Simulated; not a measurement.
Pu, 94 electrons, occupied as [Rn] 5f6 7s2. All-electron calculation, Dirac Kohn-Sham, PBE, spin-unpolarised, spherical densities, point nucleus; open shells fill j = l - 1/2 first. Program: a radial shooting solver on a logarithmic mesh with Libxc functionals.

Spin-orbit splittings of the eigenvalues, e(l+1/2) - e(l-1/2), with zeta = 2 splitting/(2l+1) and mean radii in bohr:

\begin{tabular}{lrrrrr}
shell & occ. & splitting (eV) & zeta (eV) & <r> j=l-1/2 & <r> j=l+1/2 \\ \hline
2p & 6 & 4265 & 2843 & 0.04412 & 0.05464 \\
3p & 6 & 988.4 & 658.9 & 0.1336 & 0.1525 \\
3d & 10 & 197.9 & 79.17 & 0.1313 & 0.1369 \\
4p & 6 & 260.5 & 173.7 & 0.3069 & 0.3440 \\
4d & 10 & 47.53 & 19.01 & 0.3398 & 0.3508 \\
4f & 14 & 12.62 & 3.605 & 0.3380 & 0.3433 \\
5p & 6 & 63.17 & 42.11 & 0.6643 & 0.7439 \\
5d & 10 & 9.372 & 3.749 & 0.8288 & 0.8570 \\
5f & 6 & 0.9895 & 0.2827 & 1.432 & 1.519 \\
6p & 6 & 9.800 & 6.533 & 1.598 & 1.861 \\
\end{tabular}

Time and hardware: the calculation behind this took 0.23 s of wall time on one thread (processor not recorded).
